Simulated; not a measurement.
Correlation energies from several functionals, in hartree. Species: N [He] 2s2 2p3; Ag+ [Kr] 4d10. Calculated with a radial shooting solver on a logarithmic mesh with Libxc functionals: non-relativistic Kohn-Sham, exchange-only B88, spin-polarised, spherical densities, point nucleus. Every spin shell is full or empty, so the densities are truly spherical. Functionals are evaluated on that one density, not self-consistently.

functional         N      Ag+
PW92        -0.42560  -4.4092
VWN5        -0.42801  -4.4287
Wigner      -0.26691  -2.4682
PBE         -0.17758  -2.4540
LYP         -0.19205  -2.3437
PW91        -0.19591  -2.6510
AM05        -0.37924  -4.1042
OP (B88)    -0.19274  -2.2801
TPSS        -0.18254  -2.4558
SCAN        -0.18004  -2.4487
r2SCAN      -0.18109  -2.4619
Tao-Mo      -0.15134  -2.3689

Cost: of two timed runs behind this, the shorter took 0.08 s of wall time and the longer 0.19 s, on one thread (processor not recorded).
